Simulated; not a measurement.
Computed order of ionisation of moscovium. At each step one electron was removed from each of the four highest sub-shells of the ion before, moves of one valence electron (up to charge 6) and the configuration listed by NIST were tried, and the lowest configuration was kept. Level of theory: scalar-relativistic Kohn-Sham, r2SCAN, spin-polarised, spherical densities, finite nucleus; meta-GGA in the generalised Kohn-Sham scheme; Fermi nuclear charge, rms radius of each element as measured or else 0.836 A^(1/3) + 0.57 fm (a radial shooting solver on a logarithmic mesh with Libxc functionals). Open shells are filled with parallel spins first.

| species | lowest configuration found | margin to the next tried (eV) | IE (eV) |
|---|---|---|---|
| Mc | [Rn] 5f14 6d10 7s2 7p3 | 15.282 | 8.256 |
| Mc+ | [Rn] 5f14 6d10 7s2 7p2 | 13.486 | 14.844 |
| Mc2+ | [Rn] 5f14 6d10 7s2 7p1 | 15.098 | 21.665 |
| Mc3+ | [Rn] 5f14 6d10 7s2 | 17.250 | 48.465 |
| Mc4+ | [Rn] 5f14 6d10 7s1 | 6.395 | 60.269 |
| Mc5+ | [Rn] 5f14 6d10 | 6.638 | 80.107 |
| Mc6+ | [Rn] 5f14 6d9 | 7.775 | 94.936 |
| Mc7+ | [Rn] 5f14 6d8 | 69.449 | 110.15 |
| Mc8+ | [Rn] 5f14 6d7 | 70.878 | 125.66 |
| Mc9+ | [Rn] 5f14 6d6 | 72.392 | 141.32 |
| Mc10+ | [Rn] 5f14 6d5 | 74.099 | 164.39 |
| Mc11+ | [Rn] 5f14 6d4 | 68.681 | 181.61 |
| Mc12+ | [Rn] 5f14 6d3 | 70.973 | 199.07 |
| Mc13+ | [Rn] 5f14 6d2 | 73.420 | 216.72 |

Open shells are spherical and high-spin; term and fine-structure splittings are not resolved. Spin-orbit splitting is averaged out at the scalar-relativistic level.

Timing: 15 timed runs behind this took 0.23 to 2.5 s of wall time each (median 0.24 s), on one thread (processor not recorded).
